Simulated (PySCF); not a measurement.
Field gradients from PBE0/pcSseg-1 densities (PySCF, non-relativistic) at GFN2-xTB geometries, isolated species, one conformer each; χzz is the principal value of largest magnitude, with Q(14N) = 0.02044 b. GFN2-xTB bond lengths can be off by several hundredths of an ångström, more for odd bonds, and the gradients follow them. With a basis this small, the couplings can be 20 % off.

(1) These 14N couplings (χzz in MHz, η) are listed in rising order: (-5.436, 0.12); (-5.098, 0.38); (-4.817, 0.37); (-4.487, 0.10); (-4.187, 0.44); (-3.854, 0.56). Assign them to: N6 (silicon-bound nitrogen) in `[F:1][CH2:2][CH2:3][C@@H:4]1[CH2:5][NH:6][SiH2:7][NH:8]1`; the nitrile nitrogen of `CC(C)(C)PCC#N`; N3 (nitrogen bridging silicon atoms) in `[CH3:1][CH2:2][N:3]1[SiH2:4][CH2:5][NH:6][Si@H:7]1[CH3:8]`; N4 (ring nitrogen) in `[CH3:1][S:2][c:3]1[n:4][n:5][n-:6][c:7]1[CH3:8]`; N2 (silicon-bound nitrogen) in `[SiH3:1][NH:2][C@H:3]1[CH2:4][CH2:5][N:6]([SiH3:7])[CH2:8]1`; N1 (primary amine nitrogen) in `[NH2:1][CH2:2][C@@H:3]1[CH2:4][Si@@H:5]([CH2:6][F:7])[NH:8]1`.

Answers

(1) -5.436 MHz, η 0.12: N1 (primary amine nitrogen) in `[NH2:1][CH2:2][C@@H:3]1[CH2:4][Si@@H:5]([CH2:6][F:7])[NH:8]1`; -5.098 MHz, η 0.38: N6 (silicon-bound nitrogen) in `[F:1][CH2:2][CH2:3][C@@H:4]1[CH2:5][NH:6][SiH2:7][NH:8]1`; -4.817 MHz, η 0.37: N2 (silicon-bound nitrogen) in `[SiH3:1][NH:2][C@H:3]1[CH2:4][CH2:5][N:6]([SiH3:7])[CH2:8]1`; -4.487 MHz, η 0.10: the nitrile nitrogen of `CC(C)(C)PCC#N`; -4.187 MHz, η 0.44: N4 (ring nitrogen) in `[CH3:1][S:2][c:3]1[n:4][n:5][n-:6][c:7]1[CH3:8]`; -3.854 MHz, η 0.56: N3 (nitrogen bridging silicon atoms) in `[CH3:1][CH2:2][N:3]1[SiH2:4][CH2:5][NH:6][Si@H:7]1[CH3:8]`.

All sites together:

```tsv
nucleus	site	Vzz (au)	η	χzz (MHz)
14N	N6 (silicon-bound nitrogen) in [F:1][CH2:2][CH2:3][C@@H:4]1[CH2:5][NH:6][SiH2:7][NH:8]1	-1.062	0.38	-5.098
14N	the nitrile nitrogen of CC(C)(C)PCC#N	-0.934	0.10	-4.487
14N	N3 (nitrogen bridging silicon atoms) in [CH3:1][CH2:2][N:3]1[SiH2:4][CH2:5][NH:6][Si@H:7]1[CH3:8]	-0.803	0.56	-3.854
14N	N4 (ring nitrogen) in [CH3:1][S:2][c:3]1[n:4][n:5][n-:6][c:7]1[CH3:8]	-0.872	0.44	-4.187
14N	N2 (silicon-bound nitrogen) in [SiH3:1][NH:2][C@H:3]1[CH2:4][CH2:5][N:6]([SiH3:7])[CH2:8]1	-1.003	0.37	-4.817
14N	N1 (primary amine nitrogen) in [NH2:1][CH2:2][C@@H:3]1[CH2:4][Si@@H:5]([CH2:6][F:7])[NH:8]1	-1.132	0.12	-5.436
```

Run times: 6 timed runs behind this (PBE0/pcSseg-1 NMR shielding; inputs of 14 to 22 atoms) needed 22 to 82 s of wall time each (median 53 s), on one thread of various Arm Neoverse and Intel Xeon processors (where recorded). Some hosts were shared with other jobs.
